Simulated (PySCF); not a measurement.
A series of related compounds: ZnMe2(en) (SMILES [CH3][Zn]1([CH3])<-[NH2]CC[NH2]->1); `C[N]1(C)CC[N](C)(C)->[Zn]<-1([CH3])[CH3]`, C$_{8}$H$_{22}$N$_{2}$Zn; `C[S]1CC[S](C)->[Zn]<-1([CH3])[CH3]`, C$_{6}$H$_{16}$S$_{2}$Zn; ZnMe2(dadMe) (C[N]1=CC=[N](C)->[Zn]<-1([CH3])[CH3], C$_{6}$H$_{14}$N$_{2}$Zn); ZnMe2(bpy) ([CH3][Zn]1([CH3])<-[n]2ccccc2-c2cccc[n]->12, C$_{12}$H$_{14}$N$_{2}$Zn); ZnMe2(tn) (SMILES [CH3][Zn]1([CH3])<-[NH2]CCC[NH2]->1).

[PySCF: PBE0-D3(BJ)/def2-SVP geometry; NMR shieldings at B3LYP/pcSseg-1 (pcSseg-2 on Zn)/GIAO; single conformer; relativity neglected; rapidly exchanging positions averaged; no solvent model]

How does the ⁶⁷Zn shielding change along the series?

Answers


```
    compound                   change  σ (ppm)  HOMO–LUMO gap (eV)
   ZnMe2(en)     chelate: tmeda to en     1407                5.77
ZnMe2(tmeda)                     base     1405                6.17
  ZnMe2(dth)    chelate: tmeda to dth     1412                6.28
ZnMe2(dadMe)  chelate: tmeda to dadMe     1448                2.76
  ZnMe2(bpy)    chelate: tmeda to bpy     1427                2.75
   ZnMe2(tn)     chelate: tmeda to tn     1401                5.70
```

Cost: 6 timed runs behind this (B3LYP/pcSseg-1 Zn:pcSseg-2 NMR shielding; inputs of 21 to 33 atoms) took 15 to 74 s of wall time each (median 45 s), on 2 threads of various AMD EPYC and Intel Xeon processors. The hosts were shared with other jobs.
